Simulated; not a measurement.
Reaction (substitution at a C–C bond): `CC#CCCCC` + `C[SiH2]O` → `CCO[SiH2]C` + `CC#CCC`

Computed with an electronic-structure code on PBE0-D4/def2-TZVP structures; ΔE is electronic, products minus reactants. CBS: MP2 limit from def2 TZ/QZ plus the TZ coupled-cluster correction, frozen cores. This one scheme is used for every species. DFT in def2-TZVPP. B3LYP here is the variant with VWN-RPA as its local correlation; programs differ in this. One conformer a species, not always the lowest.

| level | ΔE (kJ/mol) | difference from CCSD(T)/CBS |
| --- | --- | --- |
| PBE-D4 | 37.8 | -6.7 |
| r2SCAN-D4 | 38.0 | -6.5 |
| PBE0-D4 | 40.1 | -4.4 |
| B3LYP-D4 | 33.1 | -11.4 |
| ωB97X-V | 37.2 | -7.3 |
| ωB97M-V | 39.9 | -4.6 |
| B2PLYP | 37.1 | -7.4 |
| PBE | 36.8 | -7.7 |
| r2SCAN | 37.5 | -7.0 |
| PBE0 | 39.2 | -5.3 |
| B3LYP | 31.7 | -12.8 |
| HF/def2-TZVPP | 29.0 | -15.5 |
| MP2/def2-TZVPP | 48.8 | 4.3 |
| SCS-MP2/def2-TZVPP | 43.0 | -1.5 |
| CCSD/def2-TZVPP | 41.4 | -3.1 |
| CCSD(T)/def2-TZVPP | 42.3 | -2.2 |
| HF/def2-QZVPP | 28.8 | -15.7 |
| MP2/def2-QZVPP | 50.0 | 5.5 |
| SCS-MP2/def2-QZVPP | 44.3 | -0.2 |
| HF/CBS(def2) | 28.7 | -15.8 |
| MP2/CBS(def2) | 51.0 | 6.5 |
| CCSD/CBS(def2) | 43.5 | -1.0 |
| CCSD(T)/CBS | 44.5 | 0 |

Largest T1 diagnostic among the species: 0.010.

In def2-TZVPP, CCSD(T) changes the Hartree–Fock value by +13.3 kJ/mol (the triples alone add +1.0 kJ/mol) and MP2 changes it by +19.8 kJ/mol.

CCSD(T)/CBS has its own doubt, a few kJ/mol and more with outer-core shells, so smaller differences from it don't rank the levels.

Wall times of runs on species here (9 to 19 atoms): PBE0-D4/def2-TZVPP single point (4 runs), 2.1 to 6.5 s each on 2 to 4 threads, plus one NVIDIA H100 GPU for 2 of the runs; PBE0-D4/def2-TZVP vibrational analysis (2 runs), 2.1 to 2.7 min each on 2 to 4 threads. They ran on AMD EPYC 7R13 or Intel Xeon Platinum 8488C (where recorded). Some hosts and some GPUs were shared, and the program was a development build.
